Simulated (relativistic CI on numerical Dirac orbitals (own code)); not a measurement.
# Line list: Electric-dipole lines, Pa²⁵⁺

These numbers are calculated, not measured: Dirac-Coulomb-Breit CI, separate exchange-only KLI orbitals for each configuration, a model potential for QED, unscaled Slater integrals (own radial code, finite nucleus).

Configurations in the expansion (outside the closed core [Kr] 4d10): 4f14.5s2.5p4, 4f14.5s.5p5, 4f14.5s2.5p3.5d, 4f14.5p6, 4f14.5s.5p4.5d, 4f14.5s2.5p3.5f, 4f13.5s2.5p5, 4f14.5s.5p4.5f, 4f14.5s2.5p3.5g, 4f14.5p5.5d, 4f14.5s2.5p3.6s. Double excitations out of closed p, d and f shells are left out; levels of such configurations are missing from the list, as are those of other unlisted configurations, and high levels can miss mixing partners.

```
λ vac (nm)                       Lower                       Upper   A (s⁻¹)        gf  Branching (%)
    7.1869       4f14.5s2.5p4 3P_2 [1]  4f14.5s2.5p3.5d 3P°_1 [30]  1.29e+12  2.99e+00           97.4
    7.2211       4f14.5s2.5p4 3P_2 [1]  4f14.5s2.5p3.5d 3P°_2 [26]  1.55e+12  6.07e+00           99.7
    7.2286       4f14.5s2.5p4 3P_2 [1]  4f14.5s2.5p3.5d 3D°_3 [25]  1.45e+12  7.95e+00           99.8
    7.2702       4f14.5s2.5p4 1S_0 [2]  4f14.5s2.5p3.5d 3D°_1 [31]  1.48e+12  3.53e+00           96.6
    7.3311       4f14.5s2.5p4 1D_2 [4]  4f14.5s2.5p3.5d 1F°_3 [54]  1.28e+12  7.20e+00          100.0
    8.5082   4f14.5s2.5p3.5d 3D°_2 [5]    4f14.5s.5p4.5d 3D_3 [76]  4.55e+11  3.45e+00           36.9
    8.6398   4f14.5s2.5p3.5d 3F°_3 [8]    4f14.5s.5p4.5d 3D_3 [76]  6.04e+11  4.73e+00           49.1
    8.8633   4f14.5s2.5p3.5d 3F°_4 [9]    4f14.5s.5p4.5d 3F_4 [82]  5.83e+11  6.18e+00           51.3
    8.9916   4f14.5s2.5p3.5d 3F°_3 [8]    4f14.5s.5p4.5d 3F_4 [63]  5.02e+11  5.48e+00           93.3
    9.1123       4f14.5s2.5p4 1D_2 [4]      4f14.5s.5p5 3P°_1 [39]  8.83e+11  3.30e+00           96.8
    9.4038   4f14.5s2.5p3.5d 3F°_4 [9]   4f14.5s2.5p3.5f 3G_5 [71]  7.33e+11  1.07e+01           99.1
    9.5087  4f14.5s2.5p3.5d 3D°_3 [11]    4f14.5s.5p4.5d 3F_4 [82]  4.18e+11  5.10e+00           36.8
    9.5155  4f14.5s2.5p3.5d 5D°_4 [23]  4f14.5s2.5p3.5f 5F_5 [108]  6.26e+11  9.35e+00           97.7
    9.5968       4f14.5s2.5p4 3P_2 [1]      4f14.5s.5p5 3P°_2 [14]  3.04e+11  2.10e+00           95.9
    9.6017  4f14.5s2.5p3.5d 3G°_5 [29]  4f14.5s2.5p3.5f 3H_6 [115]  5.51e+11  9.90e+00          100.0
    9.6908       4f14.5s2.5p4 3P_1 [3]  4f14.5s2.5p3.5d 1D°_2 [37]  5.87e+11  4.13e+00           57.2
    9.8144      4f14.5s.5p5 3P°_2 [14]    4f14.5s.5p4.5d 3D_3 [86]  5.57e+11  5.63e+00           44.8
    9.9084       4f14.5s2.5p4 1D_2 [4]  4f14.5s2.5p3.5d 1D°_2 [37]  4.28e+11  3.15e+00           41.6
    10.093       4f14.5s2.5p4 1D_2 [4]  4f14.5s2.5p3.5d 1F°_3 [36]  5.75e+11  6.15e+00           93.3
    10.332       4f14.5s2.5p4 3P_2 [1]  4f14.5s2.5p3.5d 3D°_3 [11]  4.25e+11  4.76e+00          100.0
```

Terms are leading LS components. Brackets give the number of a level in order of energy, since labels repeat. The list gives strong lines, with weight on those to low levels, without lines whose two gauges differ by over a factor of 2.5, among the lowest 200 of 278 levels, so that lines to higher ones, which can be the strongest, are missing. Levels whose partners in the same complex of configurations lie outside the list can be far off, and so can their lines. Rates are taken at the computed energies, electric ones in the length gauge.

At this charge energies of transitions that change n are usually good to better than 1 %, and those within a shell (Δn = 0) to a few per cent.

LS names give the leading component of a level, which can be under half, so a name can repeat, a term be missing and a line seem to break the LS rules.

Time and hardware: the calculation behind this took 0.9 s (wall time) on one thread of Arm Neoverse V2. The host was shared with other jobs, which can slow a run.
